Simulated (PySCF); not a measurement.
ClPb, charge +1, singlet, at a GFN2-xTB geometry (such geometries of metal compounds can be far from the true shape) (core potentials on Pb).

The PySCF input:
```python
from pyscf import gto, scf

mol = gto.M(
    atom='''
Pb   -0.000000   -0.000000   -0.407720
Cl    0.000000    0.000000    1.966650
''',
    basis='def2-svp',
    ecp={'Pb': 'def2-svp'},
    charge=1,
    spin=0,
    verbose=4,
)

mf = scf.RHF(mol)
mf = mf.density_fit(auxbasis='def2-universal-jkfit')
mf.kernel()
```

What does this run give for the Mulliken (on the basis functions themselves) charges in atom order, nuclear repulsion energy, number of basis functions?


```json
{
  "Mulliken (on the basis functions themselves) charges in atom order": "Pb1 1.28, Cl2 -0.28",
  "nuclear_repulsion_energy": "83.3536 Eh",
  "number_of_basis_functions": "44"
}
```
